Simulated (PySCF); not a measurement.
Isomers of C6H10ClFSi, mass 164.022 u with the commonest isotopes. Method used: PBE0/pcSseg-1 in PySCF (dipole) on a GFN2-xTB geometry, gas phase. One conformer each, none proved a minimum here; rigid rotors.

**Question.** Order these by radius of gyration √(Σ m r²/M), largest first.
A. `[F:1][CH2:2][C@@H:3]1[CH:4]=[CH:5][CH2:6][CH2:7][Si@@H:8]1[Cl:9]` with F1–C2–C3–C4 -65°, C2–C3–C4–C5 -130°, C4–C5–C6–C7 -27°, C5–C6–C7–Si8 52°, C6–C7–Si8–Cl9 66°
B. `[CH3:1][C:2]1=[CH:3][SiH2:4][C@@H:5]1[CH2:6][C@H:7]([F:8])[Cl:9]` with Si4–C5–C6–C7 77°, C5–C6–C7–F8 -66°
C. `[CH3:1][C:2]1=[CH:3][SiH2:4][C@:5]([F:6])([CH2:7][Cl:8])[CH2:9]1` with Si4–C5–C7–Cl8 45°, C2–C3–Si4–C5 -8°, C3–Si4–C5–F6 -100°, Si4–C5–C9–C2 -17°, C1–C2–C9–C5 -169°
D. `[CH3:1][C:2]1=[CH:3][SiH2:4][C@@H:5]([F:6])[C@H:7]([Cl:8])[CH2:9]1` with C2–C3–Si4–C5 0°, C3–Si4–C5–F6 -91°, Si4–C5–C7–Cl8 62°, C5–C7–C9–C2 64°
E. `[CH:1]#[C:2][CH2:3][C@@:4]([F:5])([CH2:6][Cl:7])[SiH2:8][CH3:9]` with C2–C3–C4–F5 -58°, C3–C4–C6–Cl7 77°, C3–C4–Si8–C9 -171°
F. `[CH3:1][C:2]([CH3:3])=[CH:4][SiH2:5]/[C:6]([F:7])=[CH:8]/[Cl:9]` with C2–C4–Si5–C6 68°, C4–Si5–C6–F7 -174°

**Answer.** F (2.578 Å), B (2.496 Å), C (2.286 Å), E (2.258 Å), A (2.213 Å), D (2.082 Å).

**Question.** Order these by rotational constant B, smallest first.
A. `[CH3:1][C:2]1=[CH:3][SiH2:4][C@@H:5]1[CH2:6][C@H:7]([F:8])[Cl:9]` with Si4–C5–C6–C7 77°, C5–C6–C7–F8 -66°
B. `[CH3:1][C:2]([CH3:3])=[CH:4][SiH2:5]/[C:6]([F:7])=[CH:8]/[Cl:9]` with C2–C4–Si5–C6 68°, C4–Si5–C6–F7 -174°
C. `[CH3:1][C:2]1=[CH:3][SiH2:4][C@@H:5]([F:6])[C@H:7]([Cl:8])[CH2:9]1` with C2–C3–Si4–C5 0°, C3–Si4–C5–F6 -91°, Si4–C5–C7–Cl8 62°, C5–C7–C9–C2 64°
D. `[F:1][CH2:2][C@@H:3]1[CH:4]=[CH:5][CH2:6][CH2:7][Si@@H:8]1[Cl:9]` with F1–C2–C3–C4 -65°, C2–C3–C4–C5 -130°, C4–C5–C6–C7 -27°, C5–C6–C7–Si8 52°, C6–C7–Si8–Cl9 66°
E. `[CH:1]#[C:2][CH2:3][C@@:4]([F:5])([CH2:6][Cl:7])[SiH2:8][CH3:9]` with C2–C3–C4–F5 -58°, C3–C4–C6–Cl7 77°, C3–C4–Si8–C9 -171°
F. `[CH3:1][C:2]1=[CH:3][SiH2:4][C@:5]([F:6])([CH2:7][Cl:8])[CH2:9]1` with Si4–C5–C7–Cl8 45°, C2–C3–Si4–C5 -8°, C3–Si4–C5–F6 -100°, Si4–C5–C9–C2 -17°, C1–C2–C9–C5 -169°

**Answer.** B (610.8 MHz), A (636.3 MHz), F (713.7 MHz), E (865.1 MHz), D (995.9 MHz), C (1066 MHz).

**Question.** Order these by dipole moment, largest first.
A. `[CH3:1][C:2]1=[CH:3][SiH2:4][C@@H:5]1[CH2:6][C@H:7]([F:8])[Cl:9]` with Si4–C5–C6–C7 77°, C5–C6–C7–F8 -66°
B. `[CH3:1][C:2]([CH3:3])=[CH:4][SiH2:5]/[C:6]([F:7])=[CH:8]/[Cl:9]` with C2–C4–Si5–C6 68°, C4–Si5–C6–F7 -174°
C. `[CH3:1][C:2]1=[CH:3][SiH2:4][C@@H:5]([F:6])[C@H:7]([Cl:8])[CH2:9]1` with C2–C3–Si4–C5 0°, C3–Si4–C5–F6 -91°, Si4–C5–C7–Cl8 62°, C5–C7–C9–C2 64°
D. `[F:1][CH2:2][C@@H:3]1[CH:4]=[CH:5][CH2:6][CH2:7][Si@@H:8]1[Cl:9]` with F1–C2–C3–C4 -65°, C2–C3–C4–C5 -130°, C4–C5–C6–C7 -27°, C5–C6–C7–Si8 52°, C6–C7–Si8–Cl9 66°
E. `[CH3:1][C:2]1=[CH:3][SiH2:4][C@:5]([F:6])([CH2:7][Cl:8])[CH2:9]1` with Si4–C5–C7–Cl8 45°, C2–C3–Si4–C5 -8°, C3–Si4–C5–F6 -100°, Si4–C5–C9–C2 -17°, C1–C2–C9–C5 -169°
F. `[CH:1]#[C:2][CH2:3][C@@:4]([F:5])([CH2:6][Cl:7])[SiH2:8][CH3:9]` with C2–C3–C4–F5 -58°, C3–C4–C6–Cl7 77°, C3–C4–Si8–C9 -171°

**Answer.** B (3.79 D), E (3.42 D), A (2.60 D), D (2.18 D), C (1.37 D), F (0.58 D).

```csv
SMILES,point group,Ia (u·Å²),Ib (u·Å²),Ic (u·Å²),κ,μa (D),μb (D),μc (D)
CC(C)=C[SiH2]/C(F)=C/Cl,C1,321.45,827.42,1030.57,-0.78,3.64,1.03,0.16
CC1=C[SiH2][C@@H](F)[C@H](Cl)C1,C1,382.32,474.07,565.54,-0.19,1.25,0.04,0.55
CC1=C[SiH2][C@@H]1C[C@H](F)Cl,C1,248.91,794.24,1000.31,-0.83,1.93,1.47,0.94
C#CC[C@@](F)(CCl)[SiH2]C,C1,329.93,584.21,758.08,-0.54,0.58,0.02,0.04
CC1=C[SiH2][C@](F)(CCl)C1,C1,212.42,708.09,793.10,-0.91,2.65,0.90,1.97
FC[C@@H]1C=CCC[Si@@H]1Cl,C1,366.50,507.45,732.16,-0.11,1.74,0.92,0.92
```

Timing: 6 timed runs behind this (PBE0/pcSseg-1 NMR shielding; inputs of 19 atoms) took 45 s to 2.3 min of wall time each (median 57 s), on one thread of various Arm Neoverse and Intel Xeon processors. The hosts were shared, so the times are rough.
